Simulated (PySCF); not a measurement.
**No⁸⁹⁺: ionisation energy**

No⁸⁹⁺ [Ne] 3s2 3p1 (2P) → No⁹⁰⁺ [Ne] 3s2 (1S), as a difference of total energies. All numbers are calculated (PySCF 2.14, the spin-free X2C one-electron Hamiltonian (Gaussian nucleus), in an uncontracted even-tempered set (16 s from 35 bohr⁻², ratio 2.5; 13 p from 45 bohr⁻², ratio 2.5; 4 d from 170 bohr⁻², ratio 2.7; 4 f from 250 bohr⁻², ratio 2.7)). Correlated levels: outer shells: 1s2 frozen; virtual orbitals above 40 to 60 times the deepest correlated orbital energy dropped. The calculations carry no spin-orbit coupling.

| method | ionisation energy (eV) |
| --- | --- |
| UHF | 13881.0 |
| LDA | 13881.3 |
| PBE0 | 13884.3 |
| r2SCAN | 13884.5 |
| BHandHLYP | 13884.7 |
| MN15 | 13910.0 |
| SCS-MP2 (outer shells) | 13881.8 |

Task: Estimate what MP2 (outer shells) gives.

Result: 13881.9 eV, closest to SCS-MP2 (outer shells) among the rows shown.

Task: Estimate what PBE gives.

Result: 13884.9 eV, closest to BHandHLYP among the rows shown.

A first-order spin-orbit estimate (lowest level to lowest level, LS coupling) adds 1023.7 eV.

Breit and QED terms and the two-electron picture change are absent.

First order in ζ underestimates the shift of j = l − 1/2 levels at high Z.

For comparison: 15200 ± 300 eV (theoretical estimate listed by NIST; NIST Atomic Spectra Database, ionization energies).
